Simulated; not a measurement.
The same path of FGeH$_{3}$ (5 atoms, charge 0, multiplicity 1) was run twice with different band settings. Lost on the way: Ge1–H2, Ge1–H3. Made: H2–H3.

Level of theory: RKS BLYP-D4/def2-SVP.

Relaxed end points:

```xyz
5
Properties=species:S:1:pos:R:3
Ge 0.283 -0.048 0.200
H 0.246 0.012 1.750
H 1.732 0.012 -0.351
F -0.547 1.399 -0.386
H -0.500 -1.269 -0.354
```

```xyz
5
Properties=species:S:1:pos:R:3
Ge 0.057 -0.043 -0.949
H 1.114 -0.293 1.341
H 1.677 0.069 0.952
F -0.870 1.428 -0.530
H -0.764 -1.055 0.045
```

Common settings: spring 5.0 eV/Å²; optimiser quadratic models (default); start path through a guess of the saddle point; force threshold 0.05 eV/Å; iteration limit 60; end points relaxed.

| run | movable images | climbing image |
| --- | --- | --- |
| 1 | 7 | yes |
| 2 | 4 | no |

Task: What does each run give, and how far can it be trusted?

Result: Run 1: converged after 10 iterations, highest image 2.292 eV above the first end. A vibrational analysis at the climbing image gives one clearly imaginary mode, 1043i cm⁻¹: a first-order saddle point.
Run 2: converged after 7 iterations, highest image 2.119 eV above the first end. Neighbouring images differ by up to 1.4 eV, so the band resolves the path poorly. No image climbed, so the highest image needn't sit at the top of the path.
The orbitals stay closed-shell, which can raise the energy where a bond breaks towards radicals; this wasn't checked here.

Wall-clock times: BLYP-D4/def2-SVP relaxation (2 runs, 5 atoms), 7.2 to 8.4 s each; BLYP-D4/def2-SVP vibrational analysis, 19 s; BLYP-D4/def2-SVP path search (2 runs, 5 atoms), 31 to 72 s each. They ran on one thread of Arm Neoverse V2. Launch command: `dft run input.yaml --threads 1 --pin off --max-ram 2048MiB --backend cpu --events-out ev --progress --plain --runs-dir out`. This isn't a like-for-like benchmark. The hosts were shared, and the program was a development build.
